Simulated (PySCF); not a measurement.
# A survey of ²⁹Si NMR shifts

Computed data (PySCF): shieldings: GIAO PBE0/pcSseg-1, GFN2-xTB structure. Relativity neglected, in vacuum, a single conformation, fast rotation and ring inversion assumed for equivalent nuclei.

Shieldings were converted by a linear fit to measured shifts: ²⁹Si: δ = 279.94 − 0.822σ (rms 8.9 ppm, 72 shifts, 25.8 ppm with the 6 outliers that the fit left out vs TMS, solution or neat liquid). Occasional misses reach two or three times the rms, and more in compound classes unlike the fitted ones.

**Question.** Give the ²⁹Si shifts of `CC(C)O[Si@@H]1O[SiH2][Si@@H]1Cl`, `C=C(C)O[Si@H](O[SiH3])[SiH2]Cl`, `CC[Si@@H](C#N)CCCl`.

**Answer.** 
```json
{"compound": "[CH3:1][CH:2]([CH3:3])[O:4][Si@@H:5]1[O:6][SiH2:7][Si@@H:8]1[Cl:9]", "environment": "Si8: silicon bonded to Cl, 2 Si, H, in a 4-membered ring", "δ (ppm)": "5.1"}
{"compound": "[CH3:1][CH:2]([CH3:3])[O:4][Si@@H:5]1[O:6][SiH2:7][Si@@H:8]1[Cl:9]", "environment": "Si7: silicon bonded to O, Si, 2 H, in a 4-membered ring", "δ (ppm)": "-7.4"}
{"compound": "[CH3:1][CH:2]([CH3:3])[O:4][Si@@H:5]1[O:6][SiH2:7][Si@@H:8]1[Cl:9]", "environment": "Si5: silicon bonded to 2 O, Si, H, in a 4-membered ring", "δ (ppm)": "-10.2"}
{"compound": "[CH2:1]=[C:2]([CH3:3])[O:4][Si@H:5]([O:6][SiH3:7])[SiH2:8][Cl:9]", "environment": "Si5: silicon bonded to 2 O, Si, H", "δ (ppm)": "-35.0"}
{"compound": "[CH2:1]=[C:2]([CH3:3])[O:4][Si@H:5]([O:6][SiH3:7])[SiH2:8][Cl:9]", "environment": "Si8: silicon bonded to Cl, Si, 2 H", "δ (ppm)": "-41.3"}
{"compound": "[CH2:1]=[C:2]([CH3:3])[O:4][Si@H:5]([O:6][SiH3:7])[SiH2:8][Cl:9]", "environment": "Si7: silicon bonded to O, 3 H", "δ (ppm)": "-42.2"}
{"compound": "CC[Si@@H](C#N)CCCl", "environment": "silicon bonded to 3 C, H", "δ (ppm)": "-35.7"}
```

**Question.** Order these by ²⁹Si shift, lowest first.
A. CC#C[C@H]1CN[SiH2]N1
B. C=CC1=NN([SiH3])CC1
C. CS[Si@@]1(C)CC[C@@H]1C#N
D. CN(CCN)[SiH2]S
E. CCC[Si@@H](Cl)CC#N

**Answer.** D (-70.1 ppm, silicon bonded to N, S, 2 H), B (-50.9 ppm, silicon bonded to N, 3 H), A (-28.7 ppm, silicon bonded to 2 N, 2 H, in a 5-membered ring), E (-0.7 ppm, silicon bonded to 2 C, Cl, H), C (21.3 ppm, silicon bonded to 3 C, S, in a 4-membered ring).

Timing: 8 timed runs behind this (PBE0/pcSseg-1 NMR shielding; inputs of 18 to 20 atoms) needed 45 s to 3.2 min of wall time each (median 75 s), on one thread of various Arm Neoverse and Intel Xeon processors (where recorded). Some hosts were shared with other jobs.
